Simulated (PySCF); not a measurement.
Isomers of C2H10N2Si, one conformer each; single-point electronic energies without zero-point terms and without any empirical dispersion term.

All values: CAM-B3LYP/def2-SVPD (PySCF, non-relativistic), each on one gas-phase PBE0-D3(BJ)/def2-SVP geometry that isn't relaxed in the solvent. The solvent is an IEF-PCM continuum (cavity from Bondi-type radii × 1.2). Only the electrostatic response of the medium enters.

```csv
isomer,"relative energy, gas (kJ/mol)",dipole (D)
`CCN[SiH2]N`,0.0,0.77
`CN[SiH2]NC`,44.8,1.12
```

Q: How do the relative energies look in cyclohexane (ε = 2.017)?

A: 
```
      isomer  relative energy, solvent (kJ/mol)  E(solvent) − E(gas) (kJ/mol)  dipole in solvent (D)
`CCN[SiH2]N`                                0.0                          -6.2                   0.85
`CN[SiH2]NC`                               46.7                          -4.2                   1.24
```

The order is unchanged. Conformers: `[CH3:1][CH2:2][NH:3][SiH2:4][NH2:5]` with C1–C2–N3–Si4 -92°, C2–N3–Si4–N5 -151°, N3–Si4–N5–H -151° and 61°; `[CH3:1][NH:2][SiH2:3][NH:4][CH3:5]` with C1–N2–Si3–N4 147°, N2–Si3–N4–C5 145°. `CCN[SiH2]N` gains most from the continuum, while `CN[SiH2]NC` has the largest gas-phase dipole. The gains span 2.0 kJ/mol, the gas-phase energies 44.8 kJ/mol.

Run times: 4 timed runs behind this (TDDFT CAM-B3LYP/def2-SVPD; inputs of 15 atoms) took 24 to 40 s of wall time each, on one thread of Arm Neoverse N1 or Intel Xeon Platinum 8488C. The hosts were shared with other jobs, which can slow a run.
